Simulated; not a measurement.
`N[CH2][Zn][F]` + `CCN` → `CCNCN` + `[F][ZnH]`  (substitution at a C–Zn bond)

Calculated with an electronic-structure code (gas phase, PBE0-D4/def2-TZVP geometries, no zero-point term in ΔE). CCSD(T)/CBS is the MP2 limit (def2-TZVPP, def2-QZVPP) plus CCSD(T) − MP2 in def2-TZVPP, frozen cores. DFT in def2-TZVPP. Scalar relativity is left out up to krypton. One conformer a species, not always the lowest.

```
        species  PBE-D4 energy (Eh)
`N[CH2][Zn][F]`         -1974.12960
          `CCN`          -135.04570
        `CCNCN`          -229.62482
     `[F][ZnH]`         -1879.54421
```

(1) Work out ΔE.

Largest T1 diagnostic among the species: 0.018.

Answers

(1) ΔE = (-229.62482) + (-1879.54421) − (-1974.12960) − (-135.04570) = 0.00627 Eh = +16.5 kJ/mol. CCSD(T)/CBS gives +15.9 kJ/mol.

In def2-TZVPP, CCSD(T) changes the Hartree–Fock value by +10.0 kJ/mol (the triples alone add +0.6 kJ/mol) and MP2 changes it by +15.2 kJ/mol. From PBE to PBE0 (25 % exact exchange), in def2-TZVPP and without D4, ΔE moves by −5.1 kJ/mol.

Wall-clock times of runs on species here: CCSD(T)/def2-TZVPP single point (2 runs), 19 s to 14 min each. They ran on 2 to 4 threads of Arm Neoverse V2 (where recorded). Some shared hosts; development build.
